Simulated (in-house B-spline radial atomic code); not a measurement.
Response of the livermorium ion Lv⁴⁺ as one setting changes: the share of exact exchange in a PBE hybrid. A dash marks a strongly mixed or unbound state. Computed with a B-spline radial code for spherical atoms: linear response of the closed shell [Rn] 5f14 6d10 7s2 with the functional's adiabatic kernel; scalar-relativistic (spin-free one-electron X2C), finite nucleus, no spin-orbit coupling, no double excitations, S, P, D and F terms only; shells from n = 5 respond. Only terms of natural parity with L up to 3 were computed.

The configuration is carried over from the isoelectronic series.

Spin-orbit coupling is strong here, so these LS terms don't match observed levels.

```
share of exact exchange in a PBE hybrid  lowest 1P (eV)  lowest 3P, Tamm-Dancoff (eV)  minus highest occupied level (eV)  α (bohr³)
                                      0  7s → 7p 21.040                7s → 7p 18.922                              56.67      7.262
                                    0.1  7s → 7p 21.061                7s → 7p 18.881                              57.22      7.279
                                    0.2  7s → 7p 21.079                7s → 7p 18.839                              57.77      7.297
                                    0.3  7s → 7p 21.094                7s → 7p 18.796                              58.32      7.316
                                    0.4  7s → 7p 21.106                7s → 7p 18.752                              58.87      7.336
                                    0.5  7s → 7p 21.115                7s → 7p 18.707                              59.41      7.357
                                    0.6  7s → 7p 21.121                7s → 7p 18.661                              59.96      7.379
                                    0.7               ?                             ?                                  ?          ?
                                    0.8  7s → 7p 21.123                7s → 7p 18.565                              61.05      7.426
                                    0.9               ?                             ?                                  ?          ?
                                      1  7s → 7p 21.114                7s → 7p 18.464                              62.13      7.478
```

(1) What belongs in the row for 0.9?

(2) What belongs in the row for 0.7?

Answers

(1) lowest 1P (eV): 7s → 7p 21.120; lowest 3P, Tamm-Dancoff (eV): 7s → 7p 18.515; minus highest occupied level (eV): 61.59; α (bohr³): 7.451.

(2) lowest 1P (eV): 7s → 7p 21.124; lowest 3P, Tamm-Dancoff (eV): 7s → 7p 18.613; minus highest occupied level (eV): 60.50; α (bohr³): 7.402.

Run times: 4 timed runs behind this needed 5.6 to 7.3 s of wall time each, on one thread of Arm Neoverse N1. The hosts were shared with other jobs, which can slow a run.
